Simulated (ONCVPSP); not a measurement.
**Cutoff test, Xe (Z = 54), ONCV**

Xe (Z = 54), optimised norm-conserving Vanderbilt (ONCV), made with ONCVPSP 4.0.1 (PBE, fully relativistic). Core [Kr], reference 4d10 5s2 5p6. Waves: 5s: rc 1.60 bohr, ncon 3, nbas 7, qcut 3.7 1/bohr, 2 projectors, debl 1.2 Ha; 5p: rc 1.45 bohr, ncon 4, nbas 8, qcut 5.1 1/bohr, local; 4d: rc 1.45 bohr, ncon 3, nbas 7, qcut 9.3 1/bohr, 2 projectors, debl 3.3 Ha. Local part: the p channel. Core correction: polynomial model core, fcfact 0.4.

Open shells are filled in proportion to 2j + 1.

Q: For each optimised wave give the share of its norm inside rc, the residual kinetic energy above qcut (Ha) and the cutoffs (Ha) for errors of 10, 1, 0.1 and 0.01 mHa per electron.

A:

```json
{"wave": "5s", "norm inside rc": "0.366", "residual KE": "7.2e-03", "10 mHa": "6.5", "1 mHa": "25.6", "0.1 mHa": "52.7", "0.01 mHa": "98.8"}
{"wave": "s projector 2", "norm inside rc": "0.118", "residual KE": "6.4e-03", "10 mHa": "6.4", "1 mHa": "17.5", "0.1 mHa": "71.9", "0.01 mHa": "not reached"}
{"wave": "5p j=3/2", "norm inside rc": "0.118", "residual KE": "1.3e-02", "10 mHa": "15.7", "1 mHa": "89.2", "0.1 mHa": "105.7", "0.01 mHa": "167.5"}
{"wave": "5p j=1/2", "norm inside rc": "0.145", "residual KE": "6.5e-03", "10 mHa": "6.6", "1 mHa": "84.8", "0.1 mHa": "101.9", "0.01 mHa": "156.4"}
{"wave": "4d j=5/2", "norm inside rc": "0.935", "residual KE": "5.5e-05", "10 mHa": "32.2", "1 mHa": "37.4", "0.1 mHa": "42.7", "0.01 mHa": "100.0"}
{"wave": "d projector 2 j=5/2", "norm inside rc": "0.053", "residual KE": "4.9e-05", "10 mHa": "28.9", "1 mHa": "36.1", "0.1 mHa": "41.9", "0.01 mHa": "74.2"}
{"wave": "4d j=3/2", "norm inside rc": "0.939", "residual KE": "6.0e-05", "10 mHa": "32.4", "1 mHa": "37.5", "0.1 mHa": "42.9", "0.01 mHa": "102.4"}
{"wave": "d projector 2 j=3/2", "norm inside rc": "0.054", "residual KE": "5.5e-05", "10 mHa": "29.1", "1 mHa": "36.2", "0.1 mHa": "42.2", "0.01 mHa": "78.0"}
```

The occupied waves need 89 Ha and 106 Ha for 1 and 0.1 mHa. The potential misses its own reference levels by up to 0.9 eV.

Cost: the ONCVPSP run behind this took 6.5 s of wall time on one thread (processor not recorded).
